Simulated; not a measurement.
All-electron atom: neutral livermorium in [Rn] 5f14 6d10 7s2 7p4 (a chosen configuration; the ground configuration is not known). All-electron calculation, Dirac Kohn-Sham, PBE, spin-unpolarised, spherical densities, finite nucleus; open shells are shared between the two j in proportion to 2j + 1; Fermi nuclear charge, rms radius 6.12 fm (estimated from 0.836 A^(1/3) + 0.57 fm). Program: a radial shooting solver on a logarithmic mesh with Libxc functionals.

Unscreened Slater integrals over Kohn-Sham orbitals (hartree). Large and small components are both included.

\begin{tabular}{lr}
integral & value \\ \hline
F0(7p3/2,7p3/2) & 0.26952 \\
F2(7p3/2,7p3/2) & 0.14343 \\
F0(7p3/2,7p1/2) & 0.31001 \\
G2(7p3/2,7p1/2) & 0.12934 \\
F0(7p3/2,7s1/2) & 0.32328 \\
G1(7p3/2,7s1/2) & 0.12441 \\
F0(7p3/2,6d5/2) & 0.33723 \\
F2(7p3/2,6d5/2) & 0.10386 \\
G1(7p3/2,6d5/2) & 0.038820 \\
G3(7p3/2,6d5/2) & 0.032250 \\
F0(7p1/2,7p1/2) & 0.38565 \\
F0(7p1/2,7s1/2) & 0.41616 \\
G1(7p1/2,7s1/2) & 0.27854 \\
F0(7p1/2,6d5/2) & 0.45368 \\
G3(7p1/2,6d5/2) & 0.10392 \\
F0(7s1/2,7s1/2) & 0.45701 \\
F0(7s1/2,6d5/2) & 0.51296 \\
G2(7s1/2,6d5/2) & 0.18054 \\
F0(6d5/2,6d5/2) & 0.62046 \\
F2(6d5/2,6d5/2) & 0.33294 \\
F4(6d5/2,6d5/2) & 0.22527 \\
\end{tabular}

Run time: the calculation behind this took 0.29 s on one thread of Arm Neoverse N1. The host was shared with other jobs, which can slow a run.
